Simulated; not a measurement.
All-electron atom: Cm8+ in [Hg] 5f5 6p3. Method: Dirac Kohn-Sham, LDA (Slater exchange, Perdew-Wang correlation), spin-unpolarised, spherical densities, finite nucleus; open shells fill j = l - 1/2 first; Fermi nuclear charge, rms radius 5.8153 fm; computed with a radial shooting solver on a logarithmic mesh with Libxc functionals.

Normalised radial functions P(r) = r R(r) (large component), r in bohr:

r            6p3/2
0.0009274   0.0015
0.001237    0.0025
0.001663    0.0043
0.002218    0.0071
0.002958    0.0118
0.003946    0.0192
0.005263    0.0309
0.007019    0.0485
0.009437    0.0745
0.01259     0.1084
0.01679     0.1482
0.02239     0.1850
0.02986     0.2000
0.03983     0.1653
0.05355     0.0535
0.07142    -0.1157
0.09526    -0.2572
0.1271     -0.2296
0.1695      0.0292
0.226       0.3320
0.3015      0.3150
0.4053     -0.1406
0.5406     -0.5424
0.721      -0.3365
0.9616      0.3841
1.283       0.9409
1.711       0.8889
2.3         0.4438
3.068       0.1164
4.091       0.0137

6p3/2: eigenvalue -116.05 eV, 4 radial nodes at r = 0.0591, 0.165, 0.376, 0.834 bohr, <r> = 1.52 bohr, 90 % of the charge inside 2.14 bohr.

Timing: the run behind this needed 0.17 s of wall time on one thread (processor not recorded).
